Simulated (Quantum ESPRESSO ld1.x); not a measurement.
Ionisation ladder of thorium, from Th6+ to Th8+. Each ion is in the ground configuration listed by NIST, and IE = E(next ion) - E(this ion). Calculated with ld1.x of Quantum ESPRESSO 7.5: scalar-relativistic Kohn-Sham, LDA (Slater exchange, Perdew-Zunger correlation), spin-polarised, spherical densities, point nucleus; open shells are filled with parallel spins first.

| species | configuration | E (hartree) | IE, Delta-SCF (eV) | -e(HOMO) (eV) | HOMO | <r> HOMO (bohr) | IE, NIST (eV) | kind | error (eV) |
|---|---|---|---|---|---|---|---|---|---|
| Th6+ | [Hg] 6p4 | -26426.919 | 85.104 | 79.070 | 6p down | 1.73 | 82 | theory | +3.104 |
| Th7+ | [Hg] 6p3 | -26423.791 | 100.32 | 93.903 | 6p up | 1.69 | 95 | theory | +5.3 |
| Th8+ | [Hg] 6p2 | -26420.105 | 113.41 | 106.90 | 6p up | 1.66 | 118 | theory | -4.6 |

Reference values: NIST Atomic Spectra Database (exp. = measured, semi-emp. = semi-empirical, theory = theoretical value adopted there). The ionisation energy per charge of the ion left behind rises most, in proportion, at Th7+ ([Hg] 6p3), from 12.158 to 12.540 eV. Open shells are spherical and high-spin; term and fine-structure splittings are not resolved. Spin-orbit splitting is averaged out at the scalar-relativistic level.

Beside tabulated values, note that scalar-relativistic runs lack spin-orbit coupling.

Time and hardware: 4 timed runs behind this took 0.98 to 1.6 s of wall time each, on one thread (processor not recorded).
